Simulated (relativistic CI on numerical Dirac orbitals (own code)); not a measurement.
## Calculated levels, Og⁴⁵⁺

Computed by Dirac-Coulomb-Breit CI, KLI orbitals optimised for each configuration, a model potential for QED, unscaled Slater integrals (own radial code, finite nucleus).

Configuration list (outside the closed core [Kr] 4d10 4f14): 5s2.5p6.5d5, 5s2.5p6.5d4.5f, 5s2.5p5.5d6, 5s2.5p6.5d4.5g, 5s2.5p6.5d4.6s, 5s2.5p5.5d5.5f, 5s.5p6.5d6, 5s2.5p6.5d3.5f.6s, 5s2.5p6.5d4.6p, 5s2.5p5.5d5.5g, 5s.5p6.5d5.5f, 5s2.5p6.5d3.6s.6p, 5s2.5p6.5d4.7s, 5s2.5p6.5d3.6s2, 5s2.5p6.5d2.5f.6s2, 5s2.5p6.5d2.5g.6s2, 5s2.5p5.5d3.5f.6s2, 5p6.5d7, 5p5.5d8, 5p5.5d7.5f. Double excitations out of closed p, d and f shells are left out; levels of such configurations are missing from the list, as are those of other unlisted configurations, and high levels can miss mixing partners. These lack a partner that the ground configuration has and come out too high: 5s2.5p5.5d5.5g.

The lowest level is 5s2.5p6.5d5 2D_5/2, with 28 % of that term; Hund's rules for 5s2.5p6.5d5 give 6S with J = 5/2, of which the calculation keeps J, while another term leads.

```tsv
No.	Configuration	Term	J	E (cm⁻¹)	%	Next component (%)	Lifetime (s)
1	5s2.5p6.5d5	2D	5/2	0	28	22 4P	
2	5s2.5p6.5d5	6S	5/2	394778	29	24 4P	5.60e-07
3	5s2.5p6.5d5	4G	7/2	428805	29	25 2F	1.26e-06
4	5s2.5p6.5d5	2H	11/2	434991	47	27 4G	
5	5s2.5p6.5d5	4D	3/2	435697	38	25 4P	6.24e-07
6	5s2.5p6.5d5	2G	9/2	450710	37	22 4F	2.92e-04
7	5s2.5p6.5d5	2D	5/2	464005	41	22 2F	3.09e-05
8	5s2.5p6.5d5	2F	7/2	474911	40	38 2G	3.64e-05
9	5s2.5p6.5d5	2S	1/2	478571	37	32 4P	8.90e-05
10	5s2.5p6.5d5	2D	3/2	537773	66	17 4F	7.80e-06
11	5s2.5p6.5d5	6S	5/2	820709	40	25 2D	3.03e-07
12	5s2.5p6.5d5	4D	7/2	848258	52	43 4G	5.13e-07
13	5s2.5p6.5d5	4G	11/2	851225	51	48 2I	7.68e-07
14	5s2.5p6.5d5	4G	9/2	856597	65	34 2G	7.66e-07
15	5s2.5p6.5d5	2I	13/2	869032	99	1 5s2.5p5.5d5.5f 2I	3.88e-06
16	5s2.5p6.5d5	4D	1/2	870388	79	19 2S	4.08e-07
17	5s2.5p6.5d5	2F	5/2	879168	42	33 4D	5.60e-07
18	5s2.5p6.5d5	4P	3/2	880559	54	36 4F	3.23e-07
19	5s2.5p6.5d5	2H	9/2	899477	51	48 4F	5.13e-07
20	5s2.5p6.5d5	2G	7/2	903618	60	36 2F	1.58e-06
21	5s2.5p6.5d5	2D	3/2	908846	81	18 4D	1.20e-06
22	5s2.5p6.5d5	4F	5/2	911259	66	26 2D	4.65e-07
23	5s2.5p6.5d5	4P	1/2	931685	51	45 2P	6.79e-07
24	5s2.5p6.5d5	2G	7/2	933703	49	31 2F	9.68e-07
25	5s2.5p6.5d5	2G	9/2	957314	81	10 2H	1.83e-06
26	5s2.5p6.5d5	2P	3/2	999271	74	23 2D	1.72e-06
27	5s2.5p6.5d5	2D	5/2	1016983	82	9 2F	1.10e-06
28	5s2.5p6.5d5	4P	5/2	1286005	33	25 2F	2.12e-07
29	5s2.5p6.5d5	2F	7/2	1315446	28	26 4F	3.03e-07
30	5s2.5p6.5d5	2H	11/2	1321932	53	26 2I	3.99e-07
31	5s2.5p6.5d5	4D	3/2	1324141	33	26 2D	2.46e-07
32	5s2.5p6.5d5	2G	9/2	1339826	47	21 4F	4.26e-07
33	5s2.5p6.5d5	2D	5/2	1354827	54	23 2F	3.95e-07
34	5s2.5p6.5d5	2G	7/2	1363511	46	38 2F	4.20e-07
35	5s2.5p6.5d5	2S	1/2	1379400	40	37 2P	4.17e-07
36	5s2.5p6.5d5	2D	3/2	1436346	73	14 2P	3.49e-07
37	5s2.5p6.5d5	2D	5/2	1777818	34	23 2F	1.90e-07
38	5s2.5p6.5d4.5f	4G°	5/2	1873033	28	23 2F°	3.56e-10
39	5s2.5p5.5d6	4G°	11/2	1940157	44	27 6F°	5.08e-11
40	5s2.5p5.5d6	4D°	7/2	1952227	27	20 2F°	4.42e-11
41	5s2.5p5.5d6	2D°	5/2	1962064	31	23 4P°	4.77e-11
42	5s2.5p5.5d6	4F°	9/2	1977024	39	25 2G°	4.54e-11
43	5s2.5p5.5d6	2P°	1/2	2006166	42	21 4D°	4.68e-11
44	5s2.5p5.5d6	4D°	7/2	2035009	30	21 2F°	5.03e-11
45	5s2.5p5.5d6	2P°	3/2	2071667	35	19 4P°	9.27e-12
46	5s2.5p5.5d6	2D°	5/2	2078703	20	16 2F°	1.40e-12
47	5s2.5p5.5d6	2P°	3/2	2081037	23	19 2D°	2.12e-12
48	5s2.5p6.5d4.5f	4F°	7/2	2087367	13	13 4G°	1.38e-12
49	5s2.5p6.5d4.5f	6H°	5/2	2273803	24	19 4G°	4.92e-11
50	5s2.5p6.5d4.5f	6H°	7/2	2284917	25	24 4G°	1.14e-10
51	5s2.5p6.5d4.5f	4F°	3/2	2285386	38	23 6G°	2.34e-10
52	5s2.5p6.5d4.5f	2I°	11/2	2293345	27	24 4K°	2.15e-10
53	5s2.5p6.5d4.5f	4I°	9/2	2303161	25	23 2H°	1.84e-10
54	5s2.5p6.5d4.5f	2G°	7/2	2317405	23	16 4H°	1.05e-10
55	5s2.5p6.5d4.5f	2F°	5/2	2320687	28	18 4F°	2.78e-10
56	5s2.5p6.5d4.5f	2H°	9/2	2322532	26	24 2G°	4.52e-10
57	5s2.5p6.5d4.5f	2K°	13/2	2325060	28	19 4L°	4.28e-09
58	5s2.5p6.5d4.5f	2D°	3/2	2331006	22	17 4D°	9.52e-11
59	5s2.5p6.5d4.5f	4P°	1/2	2342344	29	27 2P°	4.05e-10
60	5s2.5p5.5d6	6F°	9/2	2351891	37	19 4F°	4.95e-11
61	5s2.5p6.5d4.5f	4H°	7/2	2352428	25	22 2G°	8.66e-11
62	5s2.5p5.5d6	6F°	11/2	2354499	45	20 2H°	4.96e-11
63	5s2.5p5.5d6	6D°	7/2	2361754	15	15 4F°	4.51e-11
64	5s2.5p6.5d4.5f	2H°	9/2	2365879	19	15 2G°	2.35e-10
65	5s2.5p5.5d6	4F°	5/2	2367830	17	14 2F°	4.91e-11
66	5s2.5p5.5d6	4H°	13/2	2368641	62	19 4I°	5.66e-11
67	5s2.5p6.5d4.5f	4G°	5/2	2370673	23	20 2F°	1.81e-10
68	5s2.5p5.5d6	2D°	3/2	2373397	19	18 4P°	3.96e-11
69	5s2.5p5.5d6	6D°	9/2	2377639	20	17 4F°	3.22e-11
70	5s2.5p6.5d4.5f	4D°	1/2	2381709	43	26 2P°	4.21e-10
```

Energies count from the lowest computed level; ° marks odd parity; lifetimes are radiative, by E1, M1, E2, M2, E3 decay to levels of this space only; some are left blank where a channel outside the calculation adds to the decay or the decay crosses a small, uncertain gap.

The mean weight of the leading LS term, summed over parents, in these 70 levels is 41 %, and that of the leading jj configuration (from the same eigenvectors) 94 %, so jj coupling describes them better and the LS labels are nominal.

At this charge energies of transitions that change n are usually good to better than 1 %, and those within a shell (Δn = 0) to a few per cent.

LS names give the leading component of a level, which can be under half, so a name can repeat, a term be missing and a line seem to break the LS rules.

Cost: the run behind this needed 11 s of wall time on one thread of AMD EPYC 9R14 (Zen 4). The host was shared with other jobs, which can slow a run.
